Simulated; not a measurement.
**Molecular dynamics of C3H11BOSi**

The input (input.yaml):

```yaml
crystal:
  periodic: [false, false, false]
  atoms:
    - { symbol: B, position_ang: [0.567179, -2.045442, -1.099806] }
    - { symbol: C, position_ang: [0.605947, -0.849825, -0.127192] }
    - { symbol: C, position_ang: [1.759706, 0.183027, -0.332554] }
    - { symbol: Si, position_ang: [-1.085832, -0.001451, -0.419115] }
    - { symbol: C, position_ang: [-1.27549, 1.393584, 0.85311] }
    - { symbol: O, position_ang: [-1.022432, 0.829758, 2.193387] }
    - { symbol: H, position_ang: [0.019729, -3.039139, -0.798308] }
    - { symbol: H, position_ang: [1.006772, -1.952159, -2.184225] }
    - { symbol: H, position_ang: [0.567417, -1.16158, 0.930072] }
    - { symbol: H, position_ang: [1.64902, 1.052468, 0.335082] }
    - { symbol: H, position_ang: [2.735353, -0.279612, -0.115514] }
    - { symbol: H, position_ang: [1.785114, 0.546887, -1.37151] }
    - { symbol: H, position_ang: [-1.144779, 0.569816, -1.745472] }
    - { symbol: H, position_ang: [-2.168077, -0.946199, -0.264947] }
    - { symbol: H, position_ang: [-0.568888, 2.219684, 0.616532] }
    - { symbol: H, position_ang: [-2.298021, 1.826868, 0.774072] }
    - { symbol: H, position_ang: [-1.151618, 1.653016, 2.796488] }
basis:
  gaussian: { orbitals: STO-3G }
hamiltonian:
  xc: b3lyp
  dispersion: d4
md:
  timestep: 0.5
  n_steps: 300
  ensemble: nvt_nose_hoover
  temperature: 1000.0
  initial_velocities: maxwell_boltzmann
  seed: 331955
  temperature_schedule:
    - { n_steps: 75, end_temperature: 1000.0 }
    - { n_steps: 225, end_temperature: 10.0 }
```

Run as:

```bash
$ dft run input.yaml --threads 1 --pin off --max-ram 2048MiB --backend cpu --events-out ev --progress --plain --runs-dir out
```

It starts from a relaxed structure.

Output, in part (step lines, the closing report, with atoms numbered from 0):

```
md step     0: t =     0.00 fs  T =  1000.0 K (target 1000.0 K)  F+E_penalty+E_count = -13725.19473885 eV  E_kin = 1.938900 eV  conserved = -13723.25583886 eV  (23 SCF iters)
[... lines left out ...]
Total energy: -13724.30639781 eV, -504.3589574505 hartree
Atom 0 at     0.335835    -2.060743    -0.367751 Å, force    -1.830381    -0.933278     0.256484 eV/Å
Atom 1 at     0.714767    -0.612212    -0.089009 Å, force     0.463113     1.355894    -0.751887 eV/Å
Atom 2 at     1.994640     0.029186    -0.872883 Å, force    -1.745174    -0.797679     0.380903 eV/Å
Atom 3 at    -0.953703     0.324752    -0.538561 Å, force     0.969212    -2.196658    -1.525909 eV/Å
Atom 4 at    -1.718471     1.055793     1.014253 Å, force    -0.125962     0.194329    -1.935392 eV/Å
Atom 5 at    -0.942606     0.529926     2.182505 Å, force    -2.681181     1.473851     0.193730 eV/Å
Atom 6 at    -0.563139    -2.523763     0.334746 Å, force     1.349593     0.285685    -0.707463 eV/Å
Atom 7 at     0.655758    -2.700358    -1.325358 Å, force     0.080145     0.446809     0.537688 eV/Å
Atom 8 at     0.683398    -0.380098     0.995634 Å, force     0.744242    -0.072723    -0.082856 eV/Å
Atom 9 at     1.925239     1.146815    -0.806334 Å, force     0.788796    -0.821228     0.147511 eV/Å
Atom 10 at     2.903720    -0.447322    -0.459509 Å, force     0.083956     0.850521     0.208345 eV/Å
Atom 11 at     1.998564    -0.256953    -1.954765 Å, force    -0.403848     0.214707     0.609255 eV/Å
Atom 12 at    -0.543708     1.375575    -1.442430 Å, force    -0.297587     0.069278    -0.082461 eV/Å
Atom 13 at    -1.766274    -0.688173    -1.257543 Å, force     0.020661     0.962926     0.368175 eV/Å
Atom 14 at    -1.600038     2.145224     0.726567 Å, force     0.004725    -0.292309     1.534682 eV/Å
Atom 15 at    -2.842853     0.886509     1.013329 Å, force     1.104116    -0.152491     0.524551 eV/Å
Atom 16 at    -1.703701     0.793722     2.861249 Å, force     1.475575    -0.587635     0.324644 eV/Å
Dipole moment:    -0.368581     0.432510     0.123060 e Å
```

The steps, from the saved trajectory:

```
time (fs)  T (K)  potential energy less start (eV)  conserved less start (meV/atom)
        0   1000                             0.000                             0.00
        5    457                             1.058                             0.25
       10    548                             0.882                             0.19
       15    543                             0.900                             0.27
       20    455                             1.080                             0.34
       25    578                             0.851                             0.32
       30    556                             0.908                             0.29
       35    428                             1.171                             0.36
       40    629                             0.798                             0.25
       45    481                             1.108                             0.26
       50    604                             0.888                             0.21
       55    734                             0.668                             0.16
       60    624                             0.914                             0.23
       65    503                             1.181                             0.36
       70    561                             1.098                             0.34
       75    524                             1.203                             0.37
       80    589                             1.106                             0.38
       85    643                             1.036                             0.37
       90    681                             0.994                             0.36
       95    708                             0.977                             0.32
      100    547                             1.311                             0.23
      105    672                             1.088                             0.20
      110    720                             1.018                             0.29
      115    566                             1.328                             0.32
      120    674                             1.125                             0.35
      125    598                             1.272                             0.37
      130    648                             1.165                             0.35
      135    590                             1.252                             0.37
      140    525                             1.346                             0.40
      145    772                             0.795                             0.23
      150    647                             0.889                             0.27
```

The run went to its last step. The conserved energy stayed within 0.59 meV per atom of its start (net change 0.27 meV per atom), so the integration is sound. The schedule's set-point averaged 340 K over the second half and the system 614 K, so it lags behind the ramp. A run of 0.15 ps of so small a system gives no equilibrium averages. Limits of this set-up: minimal basis.

The same pairs are bonded in the first frame and the last. Pairs count as bonded within 1.25 times the sum of covalent radii (0.12 Å more for H–H).

Last frame:

```xyz
17
Properties=species:S:1:pos:R:3
B 0.336 -2.061 -0.368
C 0.715 -0.612 -0.089
C 1.995 0.029 -0.873
Si -0.954 0.325 -0.539
C -1.718 1.056 1.014
O -0.943 0.530 2.183
H -0.563 -2.524 0.335
H 0.656 -2.700 -1.325
H 0.683 -0.380 0.996
H 1.925 1.147 -0.806
H 2.904 -0.447 -0.460
H 1.999 -0.257 -1.955
H -0.544 1.376 -1.442
H -1.766 -0.688 -1.258
H -1.600 2.145 0.727
H -2.843 0.886 1.013
H -1.704 0.794 2.861
```

Time of the run: 33 min on 1 thread of Arm Neoverse N1, on a shared host, peak memory 0.12 GiB.
